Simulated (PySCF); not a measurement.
Polarisability and C₆ of At²⁺ (astatine, charge +2)

[Xe] 4f14 5d10 6s2 6p3, high-spin 4S determinant. Computed with PySCF 2.14 in ANO-RCC-VTZP, with scalar relativity by spin-free X2C-1e. Coupled (time-dependent) response in atomic units; α is the mean over directions. The basis has no added diffuse functions, which lowers α and C₆.

```
method  mean α (bohr³)  C₆ (like pair)  S(−4)
  PBE0           14.97           126.1  34.10
```

S(−4) is the Cauchy moment in α(ω) = α(0) + S(−4) ω² + …

α(iu) at PBE0:

```json
{"u (hartree)": "0", "α(iu) (bohr³)": "14.97"}
{"u (hartree)": "0.0500", "α(iu) (bohr³)": "14.88"}
{"u (hartree)": "0.100", "α(iu) (bohr³)": "14.63"}
{"u (hartree)": "0.200", "α(iu) (bohr³)": "13.73"}
{"u (hartree)": "0.300", "α(iu) (bohr³)": "12.49"}
{"u (hartree)": "0.500", "α(iu) (bohr³)": "9.812"}
{"u (hartree)": "0.750", "α(iu) (bohr³)": "7.153"}
{"u (hartree)": "1.00", "α(iu) (bohr³)": "5.385"}
{"u (hartree)": "1.50", "α(iu) (bohr³)": "3.424"}
{"u (hartree)": "2.00", "α(iu) (bohr³)": "2.424"}
{"u (hartree)": "3.00", "α(iu) (bohr³)": "1.437"}
{"u (hartree)": "5.00", "α(iu) (bohr³)": "0.6858"}
```

A single London oscillator, α(iu) = α/(1 + u²/ω²), gives C₆ = (3/4) ω α². Matching the computed C₆ needs ω = 4 × 126.1 / (3 × 14.97²) = 0.750 hartree.

For an ion, C₆ is the dispersion term alone; charge-induced terms of lower order in 1/R come first.

Spin-orbit coupling, which splits the p, d and f shells strongly at this Z, is absent. Spin-orbit coupling is strong in this species (close to jj coupling), so the high-spin LS determinant is a model state, not a physical level.
